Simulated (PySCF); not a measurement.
C2H4AlBr, singlet, at a GFN2-xTB geometry (such geometries of metal compounds can be far from the true shape).

Here is a job for PySCF.
```python
from pyscf import gto, scf, dft

mol = gto.Mole()
mol.atom = '''
    Al   -0.573935   -0.576746   -0.141677
    H    -2.008428   -0.870210    0.317554
    Br    0.342622    1.279704    0.747261
    C     0.244768   -1.835642   -1.414288
    C    -0.563103   -2.843082   -1.752293
    H     1.241747   -1.805533   -1.856618
    H    -0.291436   -3.633801   -2.438818
    H    -1.562495   -2.910060   -1.334960
'''
mol.basis = 'pcseg-0'
mol.charge = 0
mol.spin = 0
mol.verbose = 4
mol.max_memory = 1800
mol.build()

mf = dft.RKS(mol)
mf.xc = 'b3lyp'
mf = mf.density_fit(auxbasis='def2-universal-jkfit')
mf.kernel()
```

Task: What does this run give for the Mulliken (on the basis functions themselves) charges in atom order, HOMO-LUMO gap, dipole moment, HOMO energy, nuclear repulsion energy, total energy?

Result: 
The Mulliken (on the basis functions themselves) charges in atom order is Al1 1.05, H2 -0.24, Br3 -0.37, C4 -0.74, C5 -0.32, H6 0.21, H7 0.20, H8 0.20 and the HOMO-LUMO gap is 5.92 eV. The dipole moment comes out as 2.53 D. The HOMO energy is -7.87 eV and the nuclear repulsion energy comes out as 253.6218 Eh. The total energy is -2891.7251 Eh.
